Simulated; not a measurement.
Species: Rf LXXVI. Configuration: [Ar] 3d10 4s1. Method: scalar-relativistic Kohn-Sham, BLYP, spin-polarised, spherical densities, point nucleus; open shells are filled with parallel spins first (spin-orbit coupling, left out, can overturn this in heavy ions); computed with a radial shooting solver on a logarithmic mesh with Libxc functionals.

Unscreened Slater integrals over Kohn-Sham orbitals (eV). They are taken over the spin-up orbitals. Empty in this configuration: 4p.

integral,value
"F0(4s,4s)",103.56
"F0(4s,3d)",128.21
"G2(4s,3d)",13.501
"F0(4s,3p)",126.05
"G1(4s,3p)",13.777
"F0(4s,3s)",127.39
"G0(4s,3s)",10.409
"F0(4s,4p)",100.29
"G1(4s,4p)",65.810
"F0(3d,3d)",214.31
"F2(3d,3d)",110.19
"F4(3d,3d)",71.137
"F0(3d,3p)",201.32
"F2(3d,3p)",96.749
"G1(3d,3p)",105.22
"G3(3d,3p)",69.884
"F0(3d,3s)",207.38
"G2(3d,3s)",89.983
"F0(3d,4p)",122.68
"F2(3d,4p)",37.105
"G1(3d,4p)",11.979
"G3(3d,4p)",12.302
"F0(3p,3p)",194.16
"F2(3p,3p)",96.345
"F0(3p,3s)",198.79
"G1(3p,3s)",129.25
"F0(3p,4p)",120.75
"F2(3p,4p)",39.286
"G0(3p,4p)",10.952
"G2(3p,4p)",13.052
"F0(3s,3s)",204.27
"F0(3s,4p)",121.90
"G1(3s,4p)",12.872
"F0(4p,4p)",97.486
"F2(4p,4p)",50.056

Cost: the calculation behind this took 0.3 s of wall time on one thread (processor not recorded).
